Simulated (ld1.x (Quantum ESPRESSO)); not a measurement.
**Plane-wave convergence, TM potential for Cf**

ld1.x (Quantum ESPRESSO) 7.5 input, shortened:

```
&input
   title='Cf', zed=98., rel=1, dft='PBE', iswitch=3,
   config='[Rn] 5f10 6d0 7s2 7p0'
 /
 &inputp
   pseudotype=2, tm=.true., lloc=-1, rcloc=1.60,
   nlcc=.false.
 /
4
7S  1  0   2.00   0.00  3.45  3.45  0.0
6P  2  1   6.00   0.00  1.45  1.45  0.0
6D  3  2   0.00   0.00  3.85  3.85  0.0
5F  4  3  10.00   0.00  1.00  1.00  0.0
 &test
   configts(1)='5f10 6p6 6d0 7s2 7p0'
 /
```

The pseudo-atom Hamiltonian at the reference potential is diagonalised in spherical Bessel functions j_l(qr) that vanish at 20 bohr, with q² up to the cutoff. All-electron valence levels (Ry): 7s -0.2919, 6p -1.7742, 7p -0.0640, 6d -0.0558, 5f -0.2987.

**Question.** How do the lowest levels (Ry) of each channel move with the cutoff, and are there ghosts?

**Answer.**

| cutoff (Ry) | s #1 | s #2 | s #3 | p #1 | p #2 | p #3 | d #1 | d #2 | f #1 | f #2 | Σ f·Δε (mRy) |
| --- | --- | --- | --- | --- | --- | --- | --- | --- | --- | --- | --- |
| 8 | -8.0331 | -0.2910 | 0.0017 | -1.6837 | -0.0607 | 0.0577 | -0.0506 | 0.0614 | 0.0980 | 0.2105 | 4511.3 |
| 18 | -11.6319 | -0.2919 | 0.0015 | -1.7242 | -0.0636 | 0.0563 | -0.0558 | 0.0604 | 0.0980 | 0.2102 | 4266.9 |
| 30 | -12.3324 | -0.2919 | 0.0010 | -1.7675 | -0.0646 | 0.0560 | -0.0558 | 0.0604 | 0.0979 | 0.2100 | 4006.8 |
| 50 | -12.4983 | -0.2919 | -0.0254 | -1.7712 | -0.0648 | 0.0559 | -0.0558 | 0.0604 | 0.0979 | 0.2094 | 3983.8 |
| 80 | -12.5042 | -0.2919 | -0.0485 | -1.7740 | -0.0651 | 0.0558 | -0.0558 | 0.0604 | 0.0953 | 0.1185 | 3941.3 |
| 120 | -12.5043 | -0.2919 | -0.0491 | -1.7743 | -0.0651 | 0.0558 | -0.0558 | 0.0604 | -0.2256 | 0.0982 | 729.9 |
| 180 | -12.5043 | -0.2919 | -0.0491 | -1.7743 | -0.0651 | 0.0558 | -0.0558 | 0.0604 | -0.2957 | 0.0981 | 29.3 |
| 300 | -12.5043 | -0.2919 | -0.0491 | -1.7743 | -0.0651 | 0.0558 | -0.0558 | 0.0604 | -0.2986 | 0.0981 | 0.5 |
| 400 | -12.5043 | -0.2919 | -0.0491 | -1.7743 | -0.0651 | 0.0558 | -0.0558 | 0.0604 | -0.2986 | 0.0981 | 0.0 |

Result: ghost state, extra bound levels that the all-electron valence spectrum of the same l lacks: s at -170.1 eV (a true bound ghost makes a file unfit for plane-wave use); 10 mRy is reached at 200 Ry and 1 mRy at 230 Ry.

4 of 7 tests not solved or not reliable.

Timing: the calculation behind this took 3.2 s of wall time on one thread (processor not recorded).
